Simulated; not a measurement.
Initial-state core-level shifts of the astatine ion At+ when its valence configuration changes from [Hg] 6p4. Calculated with a radial shooting solver on a logarithmic mesh with Libxc functionals: scalar-relativistic Kohn-Sham, PBE, spin-polarised, spherical densities, point nucleus; open shells are filled with parallel spins first (spin-orbit coupling, left out, can overturn this in heavy ions). Shifts are changes of the shell-averaged eigenvalues in eV (positive: less bound).

| valence | 2s | 2p | 3p | 3d |
|---|---|---|---|---|
| [Xe] 4f14 5d10 6s1 6p5 | -1.783 | -1.779 | -1.798 | -1.796 |
| [Xe] 4f14 5d9.5 6s2 6p4.5 | -3.650 | -3.647 | -3.566 | -3.587 |
| [Xe] 4f14 5d8.5 6s2 6p5.5 | -10.985 | -10.976 | -10.715 | -10.781 |
| [Xe] 4f14 5d10 6s1.5 6p4.5 | -0.896 | -0.894 | -0.904 | -0.903 |
| [Xe] 4f14 5d9 6s2 6p5 | -7.311 | -7.305 | -7.137 | -7.180 |
| [Xe] 4f13.5 5d9 6s2 6p5.5 | -19.830 | -19.728 | -20.766 | -20.756 |
| [Xe] 4f13.5 5d10 6s2 6p4.5 | -12.421 | -12.325 | -13.545 | -13.488 |
| [Xe] 4f12 5d10 6s2 6p6 | -50.846 | -50.449 | -55.398 | -55.191 |
| [Xe] 4f13.5 5d10 6s1 6p5.5 | -14.175 | -14.074 | -15.315 | -15.256 |

Timing: 10 timed runs behind this needed 0.4 to 0.44 s of wall time each (median 0.42 s), on one thread (processor not recorded).
